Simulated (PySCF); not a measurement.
The aim was a calculation of C4H10O, charge +1, doublet, at a GFN2-xTB geometry (a state made from the parent by changing its charge; the spin is typed, not shown lowest) with CCSD/STO-3G in PySCF.

The PySCF input:
```python
from pyscf import gto, scf, cc

mol = gto.Mole()
mol.atom = '''
    C     2.40383578    0.23128589    0.02104572
    C     0.99932557    0.78655491    0.14002323
    O     0.05153369   -0.16931873   -0.17274142
    C    -1.17772207   -0.20041657    0.45796359
    C    -2.26720493   -0.68019929   -0.47903368
    H     2.57443051   -0.49999618    0.81328356
    H     2.54801622   -0.28661578   -0.92641979
    H     3.13315995    1.03104275    0.10402418
    H     0.80119043    1.27136125    1.10969490
    H     0.91407307    1.59500987   -0.61973010
    H    -1.41737427    0.75316825    0.95575942
    H    -1.10938635   -0.95328986    1.27442215
    H    -3.18553412   -0.85896250    0.07153458
    H    -1.97530461   -1.59508166   -0.99331520
    H    -2.44494642    0.07456413   -1.24731551
'''
mol.basis = 'sto-3g'
mol.charge = 1
mol.spin = 3
mol.verbose = 4
mol.build()

mf = scf.UHF(mol)
mf.kernel()

mycc = cc.CCSD(mf)
mycc.kernel()
print('E(CCSD) = %.10f' % mycc.e_tot)
mf.analyze()
```

What the program printed (banner, timings and long lists left out):

```
PySCF version 2.14.0

[INPUT] verbose = 4
[INPUT] num. atoms = 15
[INPUT] num. electrons = 41
[INPUT] charge = 1
[INPUT] spin (= nelec alpha-beta = 2S) = 3
[INPUT] symmetry False subgroup None
[INPUT] Mole.unit = angstrom
[INPUT] Symbol           X                Y                Z      unit          X                Y                Z       unit  Magmom
[...]
nuclear repulsion = 190.470588594244
number of shells = 25
number of NR pGTOs = 105
number of NR cGTOs = 35
basis = sto-3g
ecp = {}

******** <class 'pyscf.scf.uhf.UHF'> ********
method = UHF
initial guess = minao
damping factor = 0
level_shift factor = 0
DIIS = <class 'pyscf.scf.diis.CDIIS'>
diis_start_cycle = 1
diis_space = 8
diis_damp = 0
SCF conv_tol = 1e-09
SCF conv_tol_grad = None
SCF max_cycles = 50
direct_scf = True
direct_scf_tol = 1e-13
number electrons alpha = 22  beta = 19
Set gradient conv threshold to 3.16228e-05
init E= -230.095123768213

cycle= 1 E= -228.395587835796  delta_E=  1.7  |g|= 0.314  |ddm|= 3.68

cycle= 2 E= -228.515774569226  delta_E= -0.12  |g|= 0.207  |ddm|= 0.794

cycle= 3 E= -228.546049390198  delta_E= -0.0303  |g|= 0.0815  |ddm|= 0.321

cycle= 4 E= -228.564408540772  delta_E= -0.0184  |g|= 0.0414  |ddm|= 0.342

cycle= 5 E= -228.569064317811  delta_E= -0.00466  |g|= 0.019  |ddm|= 0.168

cycle= 6 E= -228.570441686669  delta_E= -0.00138  |g|= 0.00858  |ddm|= 0.0992

cycle= 7 E= -228.570770420058  delta_E= -0.000329  |g|= 0.00415  |ddm|= 0.043

cycle= 8 E= -228.570862014356  delta_E= -9.16e-05  |g|= 0.00154  |ddm|= 0.0264

cycle= 9 E= -228.570872762651  delta_E= -1.07e-05  |g|= 0.000604  |ddm|= 0.0088

cycle= 10 E= -228.570874065998  delta_E= -1.3e-06  |g|= 0.00026  |ddm|= 0.00286

cycle= 11 E= -228.570874298689  delta_E= -2.33e-07  |g|= 0.0001  |ddm|= 0.00133

cycle= 12 E= -228.570874332268  delta_E= -3.36e-08  |g|= 4.28e-05  |ddm|= 0.000487

cycle= 13 E= -228.570874337205  delta_E= -4.94e-09  |g|= 1.89e-05  |ddm|= 0.000209

cycle= 14 E= -228.57087433829  delta_E= -1.08e-09  |g|= 8.99e-06  |ddm|= 7.02e-05

cycle= 15 E= -228.570874338576  delta_E= -2.87e-10  |g|= 4.2e-06  |ddm|= 4.04e-05

Extra cycle  E= -228.57087433861  delta_E= -3.44e-11  |g|= 2.82e-06  |ddm|= 8.56e-06
converged SCF energy = -228.57087433861  <S^2> = 3.7570676  2S+1 = 4.0035322

******** <class 'pyscf.cc.uccsd.UCCSD'> ********
CC2 = 0
CCSD nocc = (np.int64(22), np.int64(19)), nmo = (35, 35)
max_cycle = 50
direct = 0
conv_tol = 1e-07
conv_tol_normt = 1e-06
diis_space = 6
diis_start_cycle = 0
[...]
E(UCCSD) = -228.9050795032019  E_corr = -0.3342051645914565
E(CCSD) = -228.9050795032
Total Energy =                        -228.570874338610452
[...]
spin_pop of  3 C 2px       0.23571
spin_pop of  3 C 2py       0.00558
spin_pop of  3 C 2pz       0.13617
spin_pop of  4 C 1s        0.00000
spin_pop of  4 C 2s       -0.00032
spin_pop of  4 C 2px       0.00218
spin_pop of  4 C 2py      -0.00049
spin_pop of  4 C 2pz       0.01067
spin_pop of  5 H 1s        0.00306
spin_pop of  6 H 1s        0.00889
spin_pop of  7 H 1s        0.01887
spin_pop of  8 H 1s        0.07158
spin_pop of  9 H 1s        0.05167
spin_pop of  10 H 1s        0.07158
spin_pop of  11 H 1s        0.05167
spin_pop of  12 H 1s        0.01887
spin_pop of  13 H 1s        0.00889
spin_pop of  14 H 1s        0.00306
 ** Mulliken Spin Density (per atom)  **
spin density of  0 C =      0.01205
spin density of  1 C =      0.44045
spin density of  2 O =      1.78686
spin density of  3 C =      0.44045
spin density of  4 C =      0.01205
spin density of  5 H =      0.00306
spin density of  6 H =      0.00889
spin density of  7 H =      0.01887
spin density of  8 H =      0.07158
spin density of  9 H =      0.05167
spin density of  10 H =      0.07158
spin density of  11 H =      0.05167
spin density of  12 H =      0.01887
spin density of  13 H =      0.00889
spin density of  14 H =      0.00306
 ** Mulliken pop alpha/beta on meta-lowdin orthogonal AOs **
 ** Mulliken pop       alpha | beta **
[...]
In total            22.00000 | 19.00000
 ** Mulliken atomic charges   ( Nelec_alpha | Nelec_beta ) **
charge of  0C =     -0.09410  (     3.05307      3.04102 )
charge of  1C =     -0.09385  (     3.26715      2.82670 )
charge of  2O =      0.53376  (     4.62655      2.83969 )
charge of  3C =     -0.09385  (     3.26715      2.82670 )
charge of  4C =     -0.09410  (     3.05307      3.04102 )
charge of  5H =      0.05876  (     0.47215      0.46909 )
charge of  6H =      0.06075  (     0.47407      0.46518 )
charge of  7H =      0.07358  (     0.47265      0.45378 )
charge of  8H =      0.12391  (     0.47384      0.40226 )
charge of  9H =      0.10408  (     0.47380      0.42213 )
charge of  10H =      0.12391  (     0.47384      0.40226 )
charge of  11H =      0.10408  (     0.47380      0.42213 )
charge of  12H =      0.07358  (     0.47265      0.45378 )
charge of  13H =      0.06075  (     0.47407      0.46518 )
charge of  14H =      0.05876  (     0.47215      0.46909 )

WARN: System has nonzero charge 1; the dipole moment is origin-dependent.
Location of origin: [0. 0. 0.]

Dipole moment(X, Y, Z, Debye): -0.16081,  0.52836,  0.53904
```

Q: Find the mistake and give the fix.

A: The spin was typed as 3, another state of the same parity. The run ends without an error, but with the wrong result: -228.90508 Eh against -229.38023 Eh for the correct input (298.2 kcal/mol). Signs: electrons (alpha, beta) 22, 19 in place of 21, 20; <S^2> 3.76 in place of 0.76. Mend: spin=1.
```diff
 mol.charge = 1
-mol.spin = 3
+mol.spin = 1
 mol.build()
```
